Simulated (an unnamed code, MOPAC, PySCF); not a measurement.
Complex: GeH3I (SMILES [GeH3][I]) (first 5 atoms) with CH4 (SMILES C); geometry from B3LYP-D3(BJ)/def2-TZVP.
(charge 0, multiplicity 1):
```xyz
10

Ge    -0.96600     1.13646     0.75836
I      0.21708    -0.99698     0.05100
H      0.06753     2.02845     1.45395
H     -1.50920     1.79795    -0.51394
H     -2.09979     0.74161     1.71024
C      0.09233    -0.02976     4.28169
H      0.47234    -0.61882     3.44841
H      0.47133    -0.43786     5.21756
H      0.42162     1.00352     4.17883
H     -0.99641    -0.06640     4.28581
```

Monomers are frozen at their geometry in the pair; levels with a basis set take the counterpoise correction. Rows marked so take none.

Frozen-core correlation. Filled d and f shells under p-block atoms count as core. CBS: X⁻³ extrapolation of the correlation energy, Hartree–Fock from the larger set. Rows in 3-21G, STO-3G carry no dispersion term and start afresh at each structure; the Pople sets are all-electron and without relativity. The state reached by AM1, PM3, PM6, PM7 isn't checked; PM7 holds dispersion and hydrogen-bond terms.

Programs: the unnamed code with Gaussian orbitals; MOPAC for AM1, PM3, PM6, PM7 (differences of heats of formation); PySCF for 3-21G rows, STO-3G rows, the dispersion terms.  In def2 rows elements past Kr take small-core potentials, without spin–orbit coupling.

Other levels give for the interaction energy: PBE/def2-TZVPPD -8.1; B3LYP/def2-TZVPPD 29.3; B3LYP-D3(BJ)/def2-TZVPPD -61.5; wB97M-V/def2-TZVPPD -49.7; MP2/CBS(def2-TZVPPD, def2-QZVPPD) + ΔCCSD(T)/def2-SVPD -49.8 meV.

Common cheap choices:

```json
[
 {"level": "AM1", "interaction energy (meV)": "9.7"},
 {"level": "PM3", "interaction energy (meV)": "72.7"},
 {"level": "PM6", "interaction energy (meV)": "-19.6"},
 {"level": "PM7", "interaction energy (meV)": "-49.3"},
 {"level": "HF/STO-3G (no counterpoise)", "interaction energy (meV)": "13.2"},
 {"level": "HF/3-21G (no counterpoise)", "interaction energy (meV)": "-5.7"},
 {"level": "B3LYP/3-21G (no counterpoise)", "interaction energy (meV)": "-24.0"}
]
```
